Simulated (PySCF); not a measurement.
Work out the structure from these simulated measurements.

Elements present: C, F, H and N. Monoisotopic mass: 165.0765 u.

| Quantity | Value |
| --- | --- |
| 13C NMR | chemical shifts (computed TMS as zero) by class: 123.6 (1 C), 123.6 (1 C), 100.1 (1 C), 34.6 (1 C), 32.7 (1 C), 15.8 (1 C), 9.1 (1 C) ppm [GIAO PBE0/pcSseg-1] |
| NMR, other nuclei | isotropic shieldings of nuclei other than C and H, by class: -36 (1 N), 312 (1 F), 319 (1 F), 359 (1 F) ppm [GIAO PBE0/pcSseg-1] |
| Dipole | 5.31 D [PBE0/pcSseg-1] |
| Rotational structure | rotational constants A, B, C: 1.521, 0.906, 0.819 GHz [GFN2-xTB] |
| 1H NMR | chemical shifts (computed TMS as zero) by class: 6.45 (1 H), 2.69 (1 H), 2.13 (1 H), 1.52 (1 H), 1.48 (3 H), 1.29 (3 H) ppm [GIAO PBE0/pcSseg-1] |

Gas-phase values; electronic properties from PySCF, density fitting. Levels stand in brackets. One conformer (not necessarily the lowest) at the GFN2-xTB geometry, without solvent, vibrations or thermal averaging. Each NMR value is the plain mean over a class of atoms that symmetry, rotation or inversion makes alike.

Question: Which formula fits the mass and the elements?

Answer: C7H10F3N (calculated 165.0765). No other formula that holds each of these elements comes within 0.0003 u with a fitting electron parity and a possible valence count.

Question: Propose a structure and show how it fits.

Answer: Numbering: `[CH3:1][CH2:2][C@@:3]([F:4])([CH:5]([F:6])[F:7])[C@H:8]([CH3:9])[C:10]#[N:11]`. Its formula, C7H10F3N, gives 2 degrees of unsaturation: 0 rings and 2 π bonds in the structure found. 7 carbons fall into 7 classes; from least to most shielded: nitrile carbon [C10] (123.6 ppm), CHF2 carbon [C5] (123.6 ppm), sp3 C–F carbon [C3] (100.1 ppm), sp3 carbon next to a nitrile [C8] (34.6 ppm), chain CH2 carbon [C2] (32.7 ppm), methyl carbon [C9] (15.8 ppm), methyl carbon [C1] (9.1 ppm). Hydrogen classes from least to most shielded: 1 H on a CHF2 carbon, C5 (6.45 ppm), 1 H on an sp3 carbon next to a nitrile, C8 (2.69 ppm), 1 H on a chain CH2 carbon, C2 (2.13 ppm), 1 H on a chain CH2 carbon, C2 (1.52 ppm), 3 H on a methyl carbon, C9 (1.48 ppm, a mean of values up to 0.8 ppm apart in this geometry), 3 H on a methyl carbon, C1 (1.29 ppm). The other shieldings belong to: -36 ppm, nitrile nitrogen [N11]; 312 ppm, fluorine of a CF2 group [F7]; 319 ppm, fluorine of a CF2 group [F6]; 359 ppm, alkyl fluorine [F4]. The optimised geometry has point group C1 and is an asymmetric top. Structure: `CC[C@@](F)(C(F)F)[C@H](C)C#N`. Computed isomers that give other values at the same levels: `FC(F)(F)CN=C1CCCC1` (13C chemical shifts (computed TMS as zero) by class: 194.0 (1 C), 134.1 (1 C), 59.2 (1 C), 41.7 (1 C), 30.3 (1 C), 28.6 (1 C), 27.4 (1 C) ppm); `C=NC(C)(C)CC(F)=C(F)F` (13C chemical shifts (computed TMS as zero) by class: 168.9 (1 C), 152.8 (1 C), 136.6 (1 C), 64.4 (1 C), 44.4 (1 C), 27.3 (2 C) ppm). The assignments are read from this structure; whether some other isomer fits the data as well wasn't checked. The mirror image fits equally.

Shape of the structure used: `[CH3:1][CH2:2][C@@:3]([F:4])([CH:5]([F:6])[F:7])[C@H:8]([CH3:9])[C:10]#[N:11]`: C1–C2–C3–F4 -59°, C2–C3–C5–F6 158°, C2–C3–C8–C9 -71°.

Timing: 3 timed runs behind this (PBE0/pcSseg-1 NMR shielding; inputs of 21 atoms) took 44 to 55 s of wall time each, on one thread (processor not recorded).
